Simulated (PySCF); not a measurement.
# At: excitation energy

At [Xe] 4f14 5d10 6s2 6p5 (2P) → At [Xe] 4f14 5d10 6s1 6p6 (2S), as a difference of total energies. All numbers are calculated (PySCF 2.14, scalar relativity by spin-free X2C-1e, in x2c-TZVPPall). Correlated levels: valence and next inner shell: [Kr] 4d10 4f14 frozen. The calculations carry no spin-orbit coupling.

| method | excitation energy (eV) |
| --- | --- |
| UHF | 14.698 |
| MP2 (valence and next inner shell) | 12.594 |
| SCS-MP2 (valence and next inner shell) | 12.443 |
| CCSD (valence and next inner shell) | 11.930 |
| CCSD(T) (valence and next inner shell) | 10.636 |

Q: How much does correlation contribute at CCSD(T) (valence and next inner shell)?

A: 10.636 − (14.698) = -4.062 eV, measured against UHF.

A first-order spin-orbit estimate (lowest level to lowest level, LS coupling) adds 0.846 eV.

The upper state lies above the first ionisation limit, where it may autoionise and the basis confines it.

The coupled-cluster amplitudes are large for the upper state (T1 above 0.03 or a double amplitude above 0.15), so a single reference is strained.
